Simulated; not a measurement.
Reactions of AlFH5NSi (`[F][AlH][NH][SiH3]`).

Program: an electronic-structure code. Geometries: PBE0-D4/def2-TZVP. ΔE: electronic, gas phase. CCSD(T)/CBS is the MP2 limit (def2-TZVPP, def2-QZVPP) plus CCSD(T) − MP2 in def2-TZVPP, frozen cores. This one scheme is used for every species. Functionals use def2-TZVPP. def2 core potentials past Kr. For Br, In, Se, Te outer-core shells are correlated without core-valence functions, which leaves a few kJ/mol of doubt a bond. Scalar relativity is left out up to krypton. Each species was taken in one conformer, which may not be the lowest.

| reaction | ωB97M-V (eV) |
| --- | --- |
| `[F][AlH][NH][SiH3]` + `C=C(O)[SiH3]` → `C=C([SiH3])[O][AlH][F]` + `N[SiH3]` | -0.30 |
| `[F][AlH][NH][SiH3]` + H₂ → `[AlH2][NH][SiH3]` + H–F | 1.77 |
| `[F][AlH][NH][SiH3]` + H₂Te → `[SiH3][NH][AlH][TeH]` + H–F | 0.79 |
| `[F][AlH][NH][SiH3]` + `[NH2][In]([OH])[Br]` → `[NH2][Al]([F])[NH][SiH3]` + `[OH][InH][Br]` | -0.86 |
| `[F][AlH][NH][SiH3]` + HCl → `[SiH3][NH][AlH][Cl]` + H–F | 0.24 |
| `[F][AlH][NH][SiH3]` + H₂Se → `[SiH3][NH][AlH][SeH]` + H–F | 0.71 |

Task: Give the CCSD(T)/CBS values in the same order. (An estimate is asked.)

Result: the program gave: -0.29, 1.77, 0.68, -0.79, 0.21, 0.64 eV.

Largest T1 diagnostic: 0.014, for `[OH][InH][Br]`.

Wall-clock times of runs on species here: CCSD(T)/def2-TZVPP single point (16 runs), 0.1 s to 5.6 min each. They ran on 2 to 4 threads of various AMD EPYC, Arm Neoverse and Intel Xeon processors (where recorded), plus one NVIDIA H100 GPU for one of the runs. Some shared hosts and GPUs; development build.
